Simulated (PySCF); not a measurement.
**Two-component Hartree-Fock for Ds⁸³⁺ (darmstadtium, charge +83)**

Start: [Ar] 3d9; 3d3/2 filled at m_j = -3/2, -1/2, +1/2, +3/2; 3d5/2 filled at m_j = -3/2, -1/2, +1/2, +3/2, +5/2. Calculated with PySCF 2.14 in an even-tempered Gaussian basis (14 s from 36 bohr⁻², ratio 2.8; 13 p from 46 bohr⁻², ratio 2.8; 8 d from 46 bohr⁻², ratio 2.8; 3 f from 160 bohr⁻², ratio 3): generalised Hartree-Fock with the X2C-1e Hamiltonian and a Gaussian nucleus; one run each with spin-orbit coupling (SO) switched off, then screened by Boettger's factors.

```
spinor shell  electrons  ε, spin-free (eV)  ε, screened SO (eV)  weight of nominal j (screened SO)  rms radius, screened SO (bohr)
       1s1/2          2          -189722.3            -189463.1                              1.000                          0.0112
       2s1/2          2           -43574.2             -43493.2                              1.000                          0.0458
       2p1/2          2           -34893.0             -42472.5                              1.000                          0.0375
       3s1/2          2           -16019.0             -15996.3                              1.000                           0.116
       3p1/2          2           -13618.0             -15547.0                              1.000                           0.109
       3p3/2          4           -13618.0             -13021.0                              1.000                           0.132
       3d3/2          4           -12132.2             -12402.3                              1.000                           0.112
       3d5/2          5           -12132.2             -11948.3                              1.000                           0.117
```

Where does 2p3/2 lie, and what is the 2p spin-orbit splitting (screened SO)?

At -32657.0 eV, 9815.6 eV above 2p1/2.

```csv
quantity,spin-free,screened SO
E (hartree),-37105.21153,-37413.77008
M_J,5/2,5/2
⟨J²⟩,8.750,8.750
⟨L²⟩,6.000,6.421
⟨S²⟩,0.750,1.171
```

Each row is a mean over spinors that exchange with the open shell spreads, by up to 42.754 eV (3p3/2).

Breit and QED terms are absent; they matter most for the inner s and p1/2 levels.

Densities and radii are taken from the X2C orbitals without a picture-change correction, which distorts them close to the nucleus.

Without spin-orbit coupling the j labels of p, d and f shells carry no meaning; the spin-free column gives the mean over the occupied spinors of each nl shell.

Timing: of two timed runs behind this, the shorter took 7.3 s of wall time and the longer 7.5 s, on one thread of AMD EPYC 7R43. The hosts were shared, so the times are rough. Work shared with other runs, such as the integrals, isn't counted.
